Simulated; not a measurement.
Relative stability

The two ends of one reaction step of CH₁₀AlO₃Si, doublet (PBE0-D4/def2-TZVP).

A:

```
16
angstrom
Al 0.1100 1.2260 0.1236
O 0.6109 -0.3715 -0.4744
Si 0.4967 -1.1545 -1.9045
C -1.7009 1.7363 -0.4526
H 0.4885 -0.1963 2.1442
O -0.0661 0.6355 1.9846
H 1.1949 -1.3211 0.8669
O 1.2827 -1.5184 1.8298
H -0.8739 -1.6918 -2.1241
H 1.4536 -2.2956 -1.9037
H 0.8327 -0.2528 -3.0409
H -1.7231 1.9764 -1.5201
H -2.0735 2.6141 0.0828
H -2.4003 0.9107 -0.2793
H 0.1461 1.2937 2.6526
H 2.2219 -1.5905 2.0150
```

B:

```
16
angstrom
Al 0.1587 1.3770 0.3149
O 0.7329 -0.3637 -0.3500
Si 0.4259 -1.0729 -1.8366
C -1.6077 1.5801 -0.5479
H 0.7393 -0.6959 2.1836
O 0.1416 0.8134 2.0060
H 0.9744 -0.9727 0.4457
O 1.0982 -1.5562 1.8173
H -0.9328 -1.6617 -1.8600
H 1.4431 -2.1307 -2.0459
H 0.5532 -0.0021 -2.8484
H -1.5375 1.6604 -1.6375
H -2.1072 2.4883 -0.1972
H -2.2588 0.7312 -0.3080
H 0.1876 1.4657 2.7041
H 1.9891 -1.6600 2.1597
```

Program: an electronic-structure code. Basis: def2-TZVPP. Cores are frozen in the correlated methods; orbitals are unrestricted. B3LYP uses VWN-RPA correlation.

(1) Which structure is lower at CCSD(T), and by how much? (An estimate is asked for; the value comes from the calculation.)

The T1 diagnostic stays at or below 0.013. ⟨S²⟩ of the unrestricted Hartree–Fock references: 0.75 (a pure state has 0.75).

Results:

(1) By the calculation: A, by 18.6 kJ/mol (electronic energy, against the other). By their contacts, A is a complex of CH₈AlO₂Si ([CH3][Al]([OH2])[O][SiH3]) + H₂O and B is a complex of CH₈AlO₂Si ([CH3][Al]([OH])[OH][SiH3]) + H₂O.

All methods give the same order:

```tsv
method	E(B) − E(A) (kJ/mol)
SPW92	8.4
PBE-D4	14.3
BLYP-D4	13.9
r2SCAN-D4	17.0
B97M-V	22.4
PBE0-D4	16.8
B3LYP-D4	15.9
r2SCAN0-D4	18.1
BHLYP-D4	18.4
CAM-B3LYP-D4	15.8
wB97X-V	17.4
wB97M-V	17.6
B2PLYP	18.4
PBE-QIDH	18.9
RPA on PBE	18.8
HF	27.3
MP2	18.0
CCSD	19.7
CCSD(T)	18.6
```

Labels in which every atom is bracketed show which atoms are joined, not bond orders.

For scale, one of the runs: CCSD(T)/def2-TZVPP, 348 basis functions, launched by `dft run in.yaml --threads 4 --pin off --events-out ev --progress --plain --max-ram 66560MiB --backend cuda --devices 0, --max-vram 37GiB`. Time: 22 s of wall clock on 4 CPU threads of an AMD EPYC 7R13 and a share of one NVIDIA H100; the host was shared. Peak host memory: 0.88 GiB.
